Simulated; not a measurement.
Pm2+, configuration [Xe] 4f5 (the NIST ground configuration).

Calculated with a radial shooting solver on a logarithmic mesh with Libxc functionals: scalar-relativistic Kohn-Sham, exchange-only LDA, spin-unpolarised, spherical densities, finite nucleus; Fermi nuclear charge, rms radius 4.962 fm.

Energy parts (Ry):
total: -20012.7389
kinetic: 21347.2424
electron-nucleus: -48636.5675
Hartree: 7707.0946
exchange: -430.5086

Orbitals (lengths in bohr, moments of r in powers of bohr):
orbital  occ.  eigenvalue (Ry)   <1/r>      <r^2>
1s          2        -3306.248   67.36  0.0007328
2s          2        -538.3249   15.58    0.01158
2p          6        -481.0995   14.66   0.009267
3s          2        -117.9979   5.687    0.07775
3p          6        -100.0227   5.370    0.07776
3d         10        -75.30774   5.099    0.06575
4s          2        -24.10099   2.388     0.3975
4p          6        -18.19852   2.199     0.4492
4d         10         -9.85729   1.924     0.5514
5s          2         -3.95099  0.9209      2.329
5p          6         -2.53566  0.7750      3.223
4f          5         -1.02245   1.308      1.482
6s          0         -0.94241  0.3486      14.86
5d          0         -0.92592  0.4895      7.986

The highest occupied level is 4f at -13.911 eV. The density falls to 0.001 e/bohr^3 at r = 3.58 bohr. For comparison, the ionisation energy in NIST's Atomic Spectra Database is 22.4 eV (semi-empirical). In exact Kohn-Sham theory the highest level is minus the ionisation energy, but local and semilocal functionals leave it too shallow, through self-interaction and a potential that decays too fast; potentials with the right tail come closer. Summed over all electrons, <r^2> = 41.77 bohr^2, which gives a Langevin (diamagnetic) susceptibility term of -33.1 x 10^-6 cm^3/mol.

Beside tabulated values, note that spin-unpolarised runs miss the spin-polarisation part of the exchange energy of open shells.

The calculation behind this took 0.17 s of wall time on one thread (processor not recorded).
